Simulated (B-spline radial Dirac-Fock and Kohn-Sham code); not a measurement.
# Core and valence levels of Bk⁷²⁺

System: berkelium as Bk⁷²⁺, configuration [Ar] 3d7; nuclear rms radius 5.8153 fm (A = 247).

Input of the calculation (task.json; shells as n, l, electrons):

```json
{"items": [{
  "Z": 97,
  "q": 72,
  "cfg": [[1, 0, 2], [2, 0, 2], [2, 1, 6], [3, 0, 2], [3, 1, 6], [3, 2, 7]],
  "A": 247,
  "rrms": 5.8153,
  "do": ["binding"]
}]}
```

Command: `python xray_run.py task.json out`

Method: multi-electron Dirac-Fock with separately optimised hole states, Breit and Lamb-shift corrections added in first order. Computed with a radial atomic solver. Correlation and solid-state effects are left out. Energies are counted from the vacuum level.

All terms are in eV, carry their sign (relaxation lowers the binding energy) and add up to the binding energy; ⟨r⟩ is the mean radius of the orbital in the initial state.

| subshell | −ε (Koopmans) | relaxation | Breit | QED | binding energy | ⟨r⟩ (bohr) |
| --- | --- | --- | --- | --- | --- | --- |
| K (1s) | 137985.1 | -55.37 | -575.85 | -310.49 | 137043.3 | 0.013 |
| L1 (2s) | 30743.7 | -17.61 | -74.73 | -53.92 | 30597.4 | 0.052 |
| L2 (2p1/2) | 29892.5 | -22.42 | -122.32 | -6.04 | 29741.8 | 0.042 |
| L3 (2p3/2) | 24846.0 | -16.94 | -62.20 | -7.73 | 24759.1 | 0.052 |
| M1 (3s) | 11464.3 | -2.64 | -17.63 | -13.64 | ? | 0.132 |
| M2 (3p1/2) | 11097.7 | -3.37 | -28.48 | -2.14 | 11063.7 | 0.123 |
| M3 (3p3/2) | 9820.3 | -2.34 | -14.20 | -2.50 | 9801.3 | 0.140 |
| M4,5 (3d) | 9165.9 | -3.25 | -10.12 | 0.20 | 9152.8 | 0.125 |

Question: Which binding energy belongs in the row of M1 (3s)?

Answer: 11430.4 eV, the sum of the terms in that row (to rounding).

For the deepest level, K (1s), the Breit terms make up -0.420 % of the binding energy, QED -0.227 % and orbital relaxation -0.040 %.

Spin-orbit splittings: 2p 4982.7 eV, 3p 1262.4 eV.

Going to the tabulated ground configuration of the next ion removes an electron from M4,5 (3d), computed at 9152.8 eV. NIST lists 9050 ± 70 eV as the ionisation energy of this species (theoretical), -102.76 eV from the computed value. Where a p, d or f shell is open in either ion the computed value averages over both j values and all terms, while the table refers to the lowest levels; that difference holds spin-orbit splitting (largest in heavy or highly charged ions), term energies where several electrons share open shells, and correlation, and it can reach 10 % or more.
